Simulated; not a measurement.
Reaction (hydrogenolysis of the Si–N bond): `CS[Si]N` + H₂ → `CS[SiH]` + NH₃

Isolated molecules relaxed with PBE0-D4/def2-TZVP; ΔE leaves out vibrations. CCSD(T)/CBS adds triple-zeta CCSD(T) − MP2 to the extrapolated MP2 energy (def2 sets, frozen cores). This one scheme is used for every species. DFT in def2-TZVPP. HSE06 is defined as in plane-wave codes. Each species was taken in one conformer, which may not be the lowest.

(1) Is it downhill or uphill in electronic energy at CCSD(T)/CBS, and by how much? (Estimate.)

(2) What do these levels give: BLYP-D4, HSE06-D4, PBE0, CAM-B3LYP, CCSD/def2-SVP, MP2/def2-QZVPP? (Best estimate.)

Largest T1 diagnostic among the species: 0.016.

Answers

(1) Computed: Uphill: ΔE = +0.77 eV.

(2) The calculation gave: BLYP-D4 0.80, HSE06-D4 0.74, PBE0 0.70, CAM-B3LYP 0.75, CCSD/def2-SVP 0.63, MP2/def2-QZVPP 0.87 eV.

The D4 term adds +0.08 eV with B3LYP and +0.04 eV with PBE0; it sums over pairs of atoms, weighted by their polarisabilities, and B3LYP, whose exchange is more repulsive, gets the larger term. Leaving LDA and LC-ωPBE aside and taking each functional with its dispersion term where it has one, the values, not all of them listed here, spread over 0.12 eV, from B97M-V to r2SCAN-D4. LDA lies +0.09 eV from PBE without D4.

B3LYP here is the variant with VWN-RPA as its local correlation; programs differ in this.

Wall-clock times of runs on species here (2 to 9 atoms): CCSD(T)/def2-SVP single point (4 runs), 0.1 to 2 s each; LC-wPBE/def2-TZVPP single point (3 runs), 0.75 to 2 s each; CCSD(T)/def2-TZVPP single point (4 runs), 0.1 to 48 s each; PBE0-D4/def2-TZVP vibrational analysis (4 runs), 0.15 to 84 s each. They ran on 2 to 4 threads of AMD EPYC 7R13 or Arm Neoverse V1 (where recorded). Some hosts were shared, so the times are rough. The program was a development build.
